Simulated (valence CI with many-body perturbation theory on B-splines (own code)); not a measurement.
## Level structure of Fl81+

Calculated by relativistic CI+MBPT: five valence electrons over a frozen Dirac-Fock core [Ar] 3d10, radial functions for each j: 11 s, 11 p, 10 d, 8 f, 5 g, 2 h, with the one-electron correlation potential Σ1, the two-electron term Σ2, the three-electron term Σ3, Breit, model QED; selected CI, second order for the rest, scaled by the run's own slope (own B-spline code, finite nucleus).

No measured spectrum was set against this ion. As an estimate, large intervals hold to a few tenths of a per cent, small ones and those within an open d or f shell to about a per cent. Among the levels kept, up to 2300 cm⁻¹ of a level comes from second order outside the variational space, and about a tenth of that is noise between levels of different J, which matters for small intervals. The start configuration was taken from a lighter ion of the sequence.

Levels 1 to 45 of 172, with energies above the lowest level, (4s^2 4p1/2^2 4p3/2) J=3/2. "Leading %" is the weight of the configuration and term that name the level; weights of strongly mixed levels are sums over their largest components and can fall short. In the jj column 3d3/2^4 stands for four electrons in 3d with j = 3/2. Lifetimes count E1, E2, E3, M1 and M2 decay at the calculated energies, and are blank where another channel may lead or the interval is too uncertain; long ones can be off by a factor of two.

```csv
No.,Configuration,Term,J,E (eV),Leading %,Second component,Leading jj,Lifetime
1,4s2.4p3,2P°,3/2,0.0,50,28 % 4s2.4p3 2D°,4s^2 4p1/2^2 4p3/2 (100 %),
2,4s2.4p2.4d,2D,3/2,307.1,44,32 % 4s2.4p2.4d 4F,4s^2 4p1/2^2 4d3/2 (100 %),12.2 ps
3,4s2.4p2.4d,2D,5/2,507.0,37,18 % 4s2.4p2.4d 4D,4s^2 4p1/2^2 4d5/2 (100 %),415 fs
4,4s2.4p2.4f,2F°,5/2,832.3,42,29 % 4s2.4p2.4f 4G°,4s^2 4p1/2^2 4f5/2 (100 %),542 fs
5,4s2.4p2.4f,2F°,7/2,897.0,38,17 % 4s2.4p2.4f 4F°,4s^2 4p1/2^2 4f7/2 (100 %),1.24 ps
6,4s2.4p3,4S°,3/2,1046.1,55,44 % 4s2.4p3 2D°,4s^2 4p1/2 4p3/2^2 (100 %),102 ps
7,4s2.4p3,2D°,5/2,1054.9,100,,4s^2 4p1/2 4p3/2^2 (100 %),45.8 ps
8,4s2.4p3,2P°,1/2,1067.7,100,,4s^2 4p1/2 4p3/2^2 (100 %),141 ps
9,4s.4p4,4P,5/2,1264.4,66,31 % 4s.4p4 2D,4s 4p1/2^2 4p3/2^2 (98 %),147 fs
10,4s.4p4,2S,1/2,1292.4,63,22 % 4s.4p4 4P,4s 4p1/2^2 4p3/2^2 (95 %),58.1 fs
11,4s.4p4,2P,3/2,1293.8,48,31 % 4s.4p4 2D,4s 4p1/2^2 4p3/2^2 (90 %),31.2 fs
12,4s2.4p2.4d,4F,5/2,1350.3,46,44 % 4s2.4p2.4d 2F,4s^2 4p1/2 4p3/2 4d3/2 (99 %),15.9 ps
13,4s2.4p2.4d,4F,3/2,1352.4,40,26 % 4s2.4p2.4d 4D,4s^2 4p1/2 4p3/2 4d3/2 (98 %),356 fs
14,4s2.4p2.4d,4D,1/2,1352.5,80,13 % 4s2.4p2.4d 2P,4s^2 4p1/2 4p3/2 4d3/2 (99 %),16.0 ps
15,4s2.4p2.4d,2G,7/2,1360.2,57,25 % 4s2.4p2.4d 2F,4s^2 4p1/2 4p3/2 4d3/2 (99 %),47.0 ps
16,4s2.4p2.4d,2D,5/2,1387.8,38,24 % 4s2.4p2.4d 2F,4s^2 4p1/2 4p3/2 4d3/2 (98 %),17.9 fs
17,4s2.4p2.4d,2D,3/2,1392.2,36,26 % 4s2.4p2.4d 2P,4s^2 4p1/2 4p3/2 4d3/2 (92 %),12.0 fs
18,4s2.4p2.4d,2P,1/2,1393.6,40,32 % 4s2.4p2.4d 4P,4s^2 4p1/2 4p3/2 4d3/2 (96 %),15.3 fs
19,4s2.4p2.4d,4D,7/2,1535.6,49,35 % 4s2.4p2.4d 4F,4s^2 4p1/2 4p3/2 4d5/2 (100 %),97.9 ps
20,4s2.4p2.4d,2G,9/2,1545.9,66,34 % 4s2.4p2.4d 4F,4s^2 4p1/2 4p3/2 4d5/2 (100 %),325 ps
21,4s2.4p2.4d,2P,3/2,1549.2,48,22 % 4s2.4p2.4d 4P,4s^2 4p1/2 4p3/2 4d5/2 (99 %),555 fs
22,4s2.4p2.4d,2F,5/2,1552.7,39,27 % 4s2.4p2.4d 2D,4s^2 4p1/2 4p3/2 4d5/2 (100 %),584 fs
23,4s.4p3.4d,4D°,5/2,1568.0,29,16 % 4s.4p3.4d 6D°,4s 4p1/2^2 4p3/2 4d3/2 (99 %),3.33 ps
24,4s2.4p2.4d,4P,5/2,1568.2,43,36 % 4s2.4p2.4d 2D,4s^2 4p1/2 4p3/2 4d5/2 (99 %),205 fs
25,4s.4p3.4d,4D°,3/2,1568.8,30,19 % 4s.4p3.4d 6D°,4s 4p1/2^2 4p3/2 4d3/2 (99 %),675 fs
26,4s.4p3.4d,4P°,1/2,1569.8,48,23 % 4s.4p3.4d 6D°,4s 4p1/2^2 4p3/2 4d3/2 (99 %),5.45 ps
27,4s2.4p2.4d,2F,7/2,1572.1,69,18 % 4s2.4p2.4d 4F,4s^2 4p1/2 4p3/2 4d5/2 (99 %),238 fs
28,4s2.4p2.4d,2D,3/2,1576.9,60,23 % 4s2.4p2.4d 2P,4s^2 4p1/2 4p3/2 4d5/2 (99 %),355 fs
29,4s.4p3.4d,2F°,7/2,1578.4,27,22 % 4s.4p3.4d 4F°,4s 4p1/2^2 4p3/2 4d3/2 (98 %),3.64 ps
30,4s2.4p2.4d,2P,1/2,1578.6,55,38 % 4s2.4p2.4d 2S,4s^2 4p1/2 4p3/2 4d5/2 (99 %),299 fs
31,4s.4p3.4d,2D°,3/2,1594.9,35,14 % 4s.4p3.4d 4D°,4s 4p1/2^2 4p3/2 4d3/2 (94 %),56.8 fs
32,4s.4p3.4d,2F°,5/2,1602.0,36,20 % 4s.4p3.4d 4G°,4s 4p1/2^2 4p3/2 4d3/2 (96 %),29.4 fs
33,4s.4p3.4d,4D°,1/2,1603.9,44,30 % 4s.4p3.4d 2P°,4s 4p1/2^2 4p3/2 4d3/2 (96 %),35.9 fs
34,4s2.4p.4d2,4G°,5/2,1664.4,48,36 % 4s2.4p.4d2 2F°,4s^2 4p1/2 4d3/2^2 (96 %),45.1 fs
35,4s2.4p.4d2,2P°,1/2,1699.0,48,34 % 4s2.4p.4d2 4D°,4s^2 4p1/2 4d3/2^2 (95 %),18.4 fs
36,4s2.4p.4d2,2D°,3/2,1707.1,40,30 % 4s2.4p.4d2 4F°,4s^2 4p1/2 4d3/2^2 (94 %),9.76 fs
37,4s.4p3.4d,4F°,9/2,1750.3,51,24 % 4s.4p3.4d 6D°,4s 4p1/2^2 4p3/2 4d5/2 (99 %),11.4 ps
38,4s.4p3.4d,2D°,5/2,1768.3,30,22 % 4s.4p3.4d 4D°,4s 4p1/2^2 4p3/2 4d5/2 (98 %),155 fs
39,4s.4p3.4d,4D°,7/2,1776.6,31,21 % 4s.4p3.4d 2F°,4s 4p1/2^2 4p3/2 4d5/2 (97 %),233 fs
40,4s.4p3.4d,2D°,3/2,1779.7,37,17 % 4s.4p3.4d 4D°,4s 4p1/2^2 4p3/2 4d5/2 (97 %),181 fs
41,4s.4p3.4d,4D°,7/2,1787.7,34,28 % 4s.4p3.4d 2F°,4s 4p1/2^2 4p3/2 4d5/2 (94 %),43.2 fs
42,4s.4p3.4d,2P°,1/2,1798.8,50,28 % 4s.4p3.4d 4D°,4s 4p1/2^2 4p3/2 4d5/2 (98 %),336 fs
43,4s.4p3.4d,2P°,3/2,1802.3,32,14 % 4s.4p3.4d 2D°,4s 4p1/2^2 4p3/2 4d5/2 (94 %),44.3 fs
44,4s.4p3.4d,2D°,5/2,1806.8,36,22 % 4s.4p3.4d 2F°,4s 4p1/2^2 4p3/2 4d5/2 (93 %),45.7 fs
45,4s2.4p.4d2,4G°,7/2,1852.5,41,13 % 4s2.4p.4d2 2G°,4s^2 4p1/2 4d3/2 4d5/2 (82 %),776 fs
```

The ionisation energy to 4s2.4p2 3P_0 of the next ion comes out as 6914.6 eV. All 172 levels together are meant to be complete up to 2533.4 eV.

Timing: the calculation behind this took 4.3 min on one thread of Arm Neoverse V1. The host was shared with other jobs.
